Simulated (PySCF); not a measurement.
Isomers of C7H9PS. Method: PySCF 2.14.0, PBE0-D3(BJ)/def2-SVP geometry optimisation, gas phase. One conformer each; no zero-point energy, no entropy. No frequencies were run at this level. Point groups hold within 0.08 Å.

**Question.** Order them by energy at this level, lowest first, and give relative energies in kcal/mol.
A. `[CH:1]#[C:2][CH2:3][P:4]1(=[S:5])[CH2:6][CH:7]=[CH:8][CH2:9]1` with C2–C3–P4–S5 180°
B. `[CH3:1][CH2:2]/[CH:3]=[P:4]/[c:5]1[cH:6][cH:7][s:8][cH:9]1` with C1–C2–C3–P4 -1°, C3–P4–C5–C6 -146°

**Answer.** B (0.0), A (12.8).

As drawn, the lower has an aromatic ring, which the higher lacks; the higher has a C≡C bond and a C=C bond outside aromatic rings, which the lower lacks.

| SMILES | E (Eh) | E rel (kcal/mol) | dipole (D) | point group | A, B, C (MHz) |
| --- | --- | --- | --- | --- | --- |
| CC/C=P/c1ccsc1 | -1010.66693 | 0.0 | 1.07 | C1 | 3969, 516.6, 468.3 |
| C#CCP1(=S)CC=CC1 | -1010.64659 | 12.8 | 4.17 | Cs | 1612, 1064, 795.5 |

**Question.** How do the relative energies change in single points at PBE0/pcSseg-1 (no added dispersion term) on the same geometries?

**Answer.** 
```tsv
SMILES	PBE0-D3(BJ)/def2-SVP (kcal/mol)	PBE0/pcSseg-1 (kcal/mol)	shift
CC/C=P/c1ccsc1	0.0	0.0	0.0
C#CCP1(=S)CC=CC1	12.8	11.1	-1.7
```

Each column counts from its own lowest isomer. The order is unchanged; the largest shift is 1.7 kcal/mol.

Wall-clock times with 18 atoms in the input: PBE0/pcSseg-1 NMR shielding (2 runs), 39 to 49 s each; PBE0-D3(BJ)/def2-SVP geometry optimisation (2 runs), 64 s to 1.7 min each. They ran on one thread of Arm Neoverse V1 or Intel Xeon 6975P-C. The times give a sense of scale, and aren't a controlled comparison. The hosts were shared with other jobs.
